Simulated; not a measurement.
Computed with an electronic-structure code on PBE0-D4/def2-TZVP structures; ΔE is electronic, products minus reactants. CCSD(T)/CBS is the MP2 limit (def2-TZVPP, def2-QZVPP) plus CCSD(T) − MP2 in def2-TZVPP, frozen cores. This one scheme is used for every species.

`CN1BC1` + `CPC` → `CP(C)C` + `B1CN1`  (substitution at a C–N bond)

| species | CCSD(T)/CBS(def2) energy (Eh) |
| --- | --- |
| `CN1BC1` | -159.17491 |
| `CPC` | -421.25490 |
| `CP(C)C` | -460.52592 |
| `B1CN1` | -119.91915 |

Problem. Work out ΔE.

Solution. ΔE = (-460.52592) + (-119.91915) − (-159.17491) − (-421.25490) = -0.01526 Eh = -0.42 eV.

Largest T1 diagnostic among the species: 0.013.

From BLYP to BHLYP (50 % exact exchange), in def2-TZVPP and without D4, ΔE moves by −0.05 eV. The D4 term adds −0.04 eV with B3LYP and −0.02 eV with PBE0; it sums over pairs of atoms, weighted by their polarisabilities, and B3LYP, whose exchange is more repulsive, gets the larger term.

B3LYP here is the variant with VWN-RPA as its local correlation; programs differ in this.

Wall times of runs on species here (7 to 13 atoms): PBE0-D4/def2-TZVPP single point (4 runs), 1.1 to 2.7 s each on 2 to 4 threads; CCSD(T)/def2-QZVPP single point, 8.6 min on 2 threads. They ran on various Arm Neoverse and Intel Xeon processors. The hosts were shared with other jobs. The program was a development build.
